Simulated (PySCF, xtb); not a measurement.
Ga2(mu-NH2)2(Cl)4 (Cl4Ga2H4N2), SMILES [Cl][Ga]([Cl])[NH2].[Ga]([NH2])([Cl])[Cl] (of the two monomers; the molecule is their bridged dimer), neutral, multiplicity 1. Other conformers were not sampled.

Harmonic wavenumbers (cm⁻¹) from GFN2-xTB (xtb) at its own minimum, in rising order: 26, 52, 78, 95, 108, 108, 109, 135, 153, 164, 316, 339, 356, 359, 390, 412, 420, 420, 432, 493, 678, 688, 804, 828, 1434, 1435, 3275, 3276, 3278, 3283.

**Question.** What does B3LYP-D3(BJ)/def2-SVP (PySCF) give at its own minimum? (An estimate is asked for; the answer gives what the named calculation found.)

**Answer.** 27, 57, 74, 90, 117, 118, 129, 167, 190, 220, 379, 402, 430, 438, 440, 470, 513, 578, 582, 670, 819, 856, 876, 894, 1534, 1545, 3490, 3491, 3570, 3570. Paired by order, the mean absolute difference is 94 cm⁻¹ and the zero-point energies are 34.2 and 38.2 kcal/mol.
